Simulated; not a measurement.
The gradient vanishes at this geometry of SiH6 (point group Cs).

```xyz
7

Si    -0.3966     0.0000     0.1079
H     -0.0556     0.0000     1.5409
H      1.1266     0.0000    -0.4442
H      0.9283     1.0298    -0.3251
H     -1.2654     1.1552    -0.2773
H     -1.2654    -1.1552    -0.2773
H      0.9283    -1.0298    -0.3251
```
Charge 0, spin multiplicity 1.

**Question.** A frequency calculation with frozen-core CCSD(T)/def2-TZVP, restricted follows. What does it show?

**Answer.** First-order saddle, 1964i cm⁻¹. Harmonic wavenumbers (cm⁻¹): 1964i, 252, 827, 892, 926, 1087 (the lowest ones). The lowest imaginary mode moves mainly H3. Stepping along it and relaxing lowers the energy by 75.2 kcal/mol: it ends as a complex of H4Si + H2 (closest contact H3···H4 3.3 Å), SMILES [H][H].[SiH4], and the point group is then C1 (very flat minimum (lowest mode 9 cm⁻¹; its symmetry is not resolved)). At the end point: Distances between the pieces and their soft modes are only loosely converged.
